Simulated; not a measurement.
input.yaml

```yaml
crystal:
  periodic: [false, false, false]
  atoms:
    - { symbol: Ge, position_ang: [0.0, 0.0, 0.0] }
    - { symbol: H, position_ang: [0.0, 0.0, 1.8] }
    - { symbol: H, position_ang: [1.4616, 0.0, -0.5162] }
    - { symbol: H, position_ang: [-0.73, 1.2648, -0.5162] }
    - { symbol: H, position_ang: [-0.73, -1.2648, -0.5162] }
    - { symbol: H, position_ang: [0.0, 0.0, 2.76] }
magnetization:
  spin_polarized: true
  initial_magnetization: 1
basis:
  gaussian: { orbitals: def2-SVP }
hamiltonian:
  xc: pbe
relax:
  f_tol: 0.15
  max_steps: 25
  restrain:
    - { distance: [1, 5], at: 0.66, k: 30.0 }
    - { distance: [0, 1], at: 2.75, k: 30.0 }
```

Command:

```bash
$ dft run input.yaml --threads 1 --pin off --max-ram 2048MiB --backend cpu --events-out ev --progress --plain --runs-dir out
```

Hardware: 1 thread of Arm Neoverse N1 (shared host).

Problem. Roughly how long does this run take, and how much memory?

Solution. 18 s, with a peak of 0.11 GiB, for 7 ionic steps.
